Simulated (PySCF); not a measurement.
PySCF input (BP86/def2-TZVPD) for CH3Te+, held to a restricted closed-shell singlet. With two electrons in a nearly degenerate pair of Te 5p orbitals, the triplet is expected to lie lower; it is not computed here:

```python
from pyscf import gto, scf, dft

mol = gto.M(
    atom='''
    C    -1.75786059   -0.12937780    0.05453946
    Te    0.32399535    0.01829104   -0.00811740
    H    -2.14767649   -0.83792228   -0.67194852
    H    -2.13830036   -0.23195878    1.06771231
    H    -2.01461791    0.89501381   -0.30089565
    ''',
    basis='def2-tzvpd',
    ecp='def2-tzvp',
    charge=1,
    spin=0,
    verbose=4,
)

mf = dft.RKS(mol, xc='bp86').density_fit(auxbasis='def2-universal-jkfit')
mf.grids.level = 3
mf.conv_tol = 1e-9
mf.max_cycle = 100
mf.max_memory = 1500
mf.kernel()
if not mf.converged:
    mf = mf.newton()
    mf.kernel(mf.make_rdm1())
mf.analyze()
```

End of the output:

```

converged SCF energy = -307.698943475799
**** SCF Summaries ****
Total Energy =                        -307.698943475799126
Nuclear Repulsion Energy =              60.530720033566418
One-electron Energy =                 -631.517186168293733
Two-electron Energy =                  263.287522658928197
Two-electron Coulomb Energy =          290.429896068309802
DFT Exchange-Correlation Energy =      -27.142373409381616
HOMO-LUMO gap [eV] =                     1.048477904339058
**** MO energy ****
MO #1   energy= -10.1501960837797  occ= 2
MO #2   energy= -6.34511663078187  occ= 2
MO #3   energy= -4.53474355694143  occ= 2
MO #4   energy= -4.51329832920378  occ= 2
MO #5   energy= -4.50101034446914  occ= 2
MO #6   energy= -1.81355181808934  occ= 2
MO #7   energy= -1.80968660491677  occ= 2
MO #8   energy= -1.79938935809532  occ= 2
MO #9   energy= -1.78244912908567  occ= 2
MO #10  energy= -1.78179954638258  occ= 2
MO #11  energy= -0.909639238760422 occ= 2
MO #12  energy= -0.789879723102021 occ= 2
MO #13  energy= -0.622693676620562 occ= 2
MO #14  energy= -0.596681698002075 occ= 2
MO #15  energy= -0.543183170691456 occ= 2
MO #16  energy= -0.435772263017639 occ= 2
MO #17  energy= -0.47407092451951  occ= 0
MO #18  energy= -0.264353076211365 occ= 0
MO #19  energy= -0.173189753020577 occ= 0
MO #20  energy= -0.139241976515564 occ= 0
MO #21  energy= -0.135609273000253 occ= 0
MO #22  energy= -0.117961760902831 occ= 0
MO #23  energy= -0.116705406620123 occ= 0
MO #24  energy= -0.108991028544014 occ= 0
MO #25  energy= -0.10392674449473  occ= 0
MO #26  energy= -0.0872643395146295 occ= 0
MO #27  energy= -0.0772543097079826 occ= 0
MO #28  energy= -0.0684854013987446 occ= 0
MO #29  energy= -0.0617224917051144 occ= 0
MO #30  energy= -0.0339166142153642 occ= 0
MO #31  energy= -0.0149411619732199 occ= 0
MO #32  energy= -0.00973286896886538 occ= 0
MO #33  energy= 0.00634222729366385 occ= 0
MO #34  energy= 0.0239864971603916 occ= 0
MO #35  energy= 0.0323181622373943 occ= 0
MO #36  energy= 0.071120177420369  occ= 0
MO #37  energy= 0.0719958269973451 occ= 0
MO #38  energy= 0.0726317809226352 occ= 0
MO #39  energy= 0.0815555483787835 occ= 0
MO #40  energy= 0.0842548789194676 occ= 0
MO #41  energy= 0.0981815818471404 occ= 0
MO #42  energy= 0.113351225507102  occ= 0
MO #43  energy= 0.116186019571709  occ= 0
MO #44  energy= 0.121417325403597  occ= 0
MO #45  energy= 0.141063341836203  occ= 0
MO #46  energy= 0.145494888911445  occ= 0
MO #47  energy= 0.15095173813611   occ= 0
MO #48  energy= 0.162746025158257  occ= 0
MO #49  energy= 0.188564361482332  occ= 0
MO #50  energy= 0.190016869650255  occ= 0
MO #51  energy= 0.211674551277938  occ= 0
MO #52  energy= 0.265363271125825  occ= 0
MO #53  energy= 0.276423663759544  occ= 0
MO #54  energy= 0.2821419059232    occ= 0
MO #55  energy= 0.322748467289057  occ= 0
MO #56  energy= 0.32354195823349   occ= 0
MO #57  energy= 0.363951599697144  occ= 0
MO #58  energy= 0.452035881803647  occ= 0
MO #59  energy= 0.461517927928978  occ= 0
MO #60  energy= 0.472115822267092  occ= 0
MO #61  energy= 0.478894770951102  occ= 0
MO #62  energy= 0.49362728883348   occ= 0
MO #63  energy= 0.499324482910066  occ= 0
MO #64  energy= 0.516675431363547  occ= 0
MO #65  energy= 0.524326899194346  occ= 0
MO #66  energy= 0.561320267596609  occ= 0
MO #67  energy= 0.567732720261449  occ= 0
MO #68  energy= 0.672180677897005  occ= 0
MO #69  energy= 0.706002050564572  occ= 0
MO #70  energy= 0.760955001800269  occ= 0
MO #71  energy= 0.799909269795024  occ= 0
MO #72  energy= 0.837244796482217  occ= 0
MO #73  energy= 0.837628718166448  occ= 0
MO #74  energy= 0.846544843013283  occ= 0
MO #75  energy= 0.88604784946838   occ= 0
MO #76  energy= 1.10287200423571   occ= 0
MO #77  energy= 1.12947852895895   occ= 0
MO #78  energy= 1.13097593458066   occ= 0
MO #79  energy= 1.16300091825119   occ= 0
MO #80  energy= 1.21089780510651   occ= 0
MO #81  energy= 1.21655214601934   occ= 0
MO #82  energy= 1.31118131548156   occ= 0
MO #83  energy= 1.42680821897349   occ= 0
MO #84  energy= 1.47762277877019   occ= 0
MO #85  energy= 1.48356268565339   occ= 0
MO #86  energy= 1.58613983158815   occ= 0
MO #87  energy= 1.6512910130944    occ= 0
MO #88  energy= 1.66889060913071   occ= 0
MO #89  energy= 1.85242609456098   occ= 0
MO #90  energy= 1.95216760401084   occ= 0
MO #91  energy= 2.00281443328731   occ= 0
MO #92  energy= 2.09068181761103   occ= 0
MO #93  energy= 2.1665061803842    occ= 0
MO #94  energy= 2.17783600565921   occ= 0
MO #95  energy= 2.3417566697706    occ= 0
MO #96  energy= 2.36354979514443   occ= 0
MO #97  energy= 2.45114663956336   occ= 0
MO #98  energy= 2.45588215101346   occ= 0
MO #99  energy= 2.48604390725056   occ= 0
MO #100 energy= 2.50693300220555   occ= 0
MO #101 energy= 2.55528725230832   occ= 0
MO #102 energy= 2.61962273872656   occ= 0
MO #103 energy= 2.67566985939959   occ= 0
MO #104 energy= 2.79369096196098   occ= 0
MO #105 energy= 2.821382084596     occ= 0
MO #106 energy= 2.82816230946474   occ= 0
MO #107 energy= 2.9228533101252    occ= 0
[...]
```

This solution does not obey the aufbau rule: the empty MO 17 (-0.474 hartree) lies below the occupied MO 16 (-0.436 hartree). The positive "HOMO-LUMO gap" in the summary hides this inversion and is not a physical gap.
